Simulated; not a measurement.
The numbers below are computed, except where a source is named.
Species: K. Configuration: [Ar] 4s1. Level of theory: non-relativistic Kohn-Sham, LDA (Slater exchange, Perdew-Wang correlation), spin-polarised, spherical densities, point nucleus; open shells are filled with parallel spins first (a radial shooting solver on a logarithmic mesh with Libxc functionals).

Local quantities along the radius. ELF = 1/(1 + alpha^2) is the electron localisation function; alpha = (tau - tau_W)/tau_unif compares the Pauli kinetic energy density with that of the uniform gas (summed over spins); 4 pi r^2 rho is in e/bohr; s = |grad rho|/(2 (3 pi^2)^(1/3) rho^(4/3)) is the reduced gradient.

r (bohr),ELF,alpha,4 pi r^2 rho,s
0.002636,1.000,0.01174,0.3566,0.3840
0.003044,1.000,0.01199,0.4683,0.3859
0.003515,1.000,0.01228,0.6135,0.3882
0.00406,1.000,0.01262,0.8016,0.3908
0.004688,1.000,0.01303,1.044,0.3939
0.005415,1.000,0.01353,1.354,0.3974
0.006253,1.000,0.01412,1.750,0.4016
0.007222,1.000,0.01484,2.250,0.4064
0.008274,1.000,0.01566,2.837,0.4117
0.009555,1.000,0.01673,3.605,0.4182
0.01104,1.000,0.01806,4.546,0.4259
0.01274,1.000,0.01972,5.683,0.4348
0.01472,1.000,0.02184,7.035,0.4453
0.017,0.999,0.02458,8.608,0.4577
0.01963,0.999,0.02818,10.40,0.4724
0.02267,0.999,0.03300,12.36,0.4897
0.02618,0.998,0.03962,14.45,0.5102
0.03024,0.998,0.04893,16.56,0.5346
0.03492,0.996,0.06241,18.55,0.5636
0.04033,0.993,0.08256,20.25,0.5978
0.04658,0.987,0.1137,21.48,0.6379
0.05379,0.974,0.1635,22.07,0.6838
0.06212,0.943,0.2457,21.93,0.7340
0.07174,0.872,0.3834,21.06,0.7835
0.08219,0.738,0.5953,19.72,0.8190
0.09492,0.533,0.9357,18.07,0.8238
0.1096,0.350,1.362,16.63,0.7664
0.1266,0.260,1.688,15.86,0.6348
0.1462,0.264,1.668,16.10,0.4684
0.1689,0.360,1.332,17.40,0.3422
0.195,0.529,0.9443,19.41,0.2958
0.2252,0.693,0.6660,21.45,0.3176
0.2601,0.797,0.5052,22.66,0.3823
0.3004,0.845,0.4277,22.33,0.4755
0.3469,0.853,0.4147,20.18,0.5952
0.4006,0.811,0.4820,16.55,0.7446
0.4627,0.657,0.7225,12.32,0.9152
0.5344,0.341,1.391,8.564,1.039
0.6171,0.132,2.565,6.134,0.9253
0.7127,0.118,2.728,5.286,0.5283
0.8165,0.283,1.590,5.588,0.2681
0.943,0.637,0.7542,6.323,0.2598
1.089,0.828,0.4556,6.732,0.3734
1.258,0.876,0.3766,6.399,0.5227
1.453,0.869,0.3879,5.360,0.6960
1.678,0.820,0.4683,3.958,0.9063
1.937,0.697,0.6598,2.591,1.171
2.237,0.451,1.103,1.527,1.487
2.584,0.196,2.022,0.8476,1.763
2.984,0.108,2.880,0.4919,1.749
3.446,0.182,2.119,0.3394,1.377
3.98,0.564,0.8793,0.2787,1.108
4.597,0.924,0.2872,0.2388,1.175
5.309,0.992,0.08804,0.1906,1.487
6.131,0.999,0.02662,0.1336,2.008
7.08,1.000,0.007941,0.07967,2.820
8.112,1.000,0.002466,0.04134,4.040
9.368,1.000,0.0006783,0.01694,6.210
10.82,1.000,0.0001713,0.005553,10.14
12.49,1.000,0.00003822,0.001427,17.73
14.43,1.000,7.204e-06,0.0002811,33.60

On this mesh the ELF has minima near r = 0.13, 0.71, 3.0 bohr, which separate the shells, and maxima near 0.35 (0.85), 1.3 (0.88).

Self-consistent cycle (total energy in hartree, residual of the potential): 1: -598.130690, 1e+00; 2: -598.171107, 8e-01; 3: -598.199005, 5e-02; 4: -598.199166, 8e-03; 5: -598.199179, 6e-04; 6: -598.199179, 3e-04; 7: -598.199179, 1e-05; 8: -598.199179, 6e-06; 9: -598.199179, 3e-06; 10: -598.199179, 1e-06; 11: -598.199179, 5e-08; 12: -598.199179, 6e-09; 13: -598.199179, 2e-10.

Timing: the calculation behind this took 0.17 s of wall time on one thread (processor not recorded).
